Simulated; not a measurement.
Consider the redistribution: `C#[C][InH2]` + `N[SiH](F)[SeH]` → `C#[C][InH][NH2]` + `F[SiH2][SeH]`.

Gas-phase electronic energies from the program, PBE0-D4/def2-TZVP geometries. CBS: MP2 limit from def2 TZ/QZ plus the TZ coupled-cluster correction, frozen cores. DFT in def2-TZVPP. B3LYP here is the variant with VWN-RPA as its local correlation; programs differ in this. Elements past krypton have def2 core potentials. For In, Se outer-core shells are correlated without core-valence functions, which leaves a few kJ/mol of doubt a bond. Scalar relativity is left out up to krypton. Each species was taken in one conformer, which may not be the lowest.

| level | ΔE (eV) |
| --- | --- |
| B3LYP-D4 | 0.53 |
| ωB97X-V | 0.52 |
| BHLYP | 0.56 |
| CAM-B3LYP | 0.53 |

Task: What does CCSD(T)/CBS give? (Estimate.)

Result: The calculation gave: +0.44 eV. The listed levels differ from it by 0.09, 0.08, 0.12, 0.09 eV.

Task: What do rigid-rotor, harmonic-oscillator terms from PBE0-D4/def2-TZVP frequencies (298.15 K, 1 bar) make of the CCSD(T)/CBS value? (Estimate.)

Result: the program gave: ΔZPE = +0.03 eV, ΔH = +0.47 eV, ΔS = 20 J/(mol·K), ΔG = +0.41 eV.

Largest T1 diagnostic among the species: 0.016.

From BLYP to BHLYP (50 % exact exchange), in def2-TZVPP and without D4, ΔE moves by +0.14 eV. The D4 term adds +0.04 eV with B3LYP and +0.02 eV with PBE0; it sums over pairs of atoms, weighted by their polarisabilities, and B3LYP, whose exchange is more repulsive, gets the larger term.

CCSD(T)/CBS has its own doubt, a few kJ/mol and more with outer-core shells, so smaller differences from it don't rank the levels.

Wall times of runs on species here (6 to 8 atoms): PBE0-D4/def2-TZVPP single point (4 runs), 1.4 to 4.2 s each; wB97X-V/def2-TZVPP single point (4 runs), 3.8 to 10 s each; PBE0-D4/def2-TZVP relaxation (4 runs), 10 to 50 s each; PBE0-D4/def2-TZVP vibrational analysis (4 runs), 46 s to 2.3 min each. They ran on 2 to 4 threads of Arm Neoverse V1 (where recorded). Some hosts were shared, and the program was a development build.
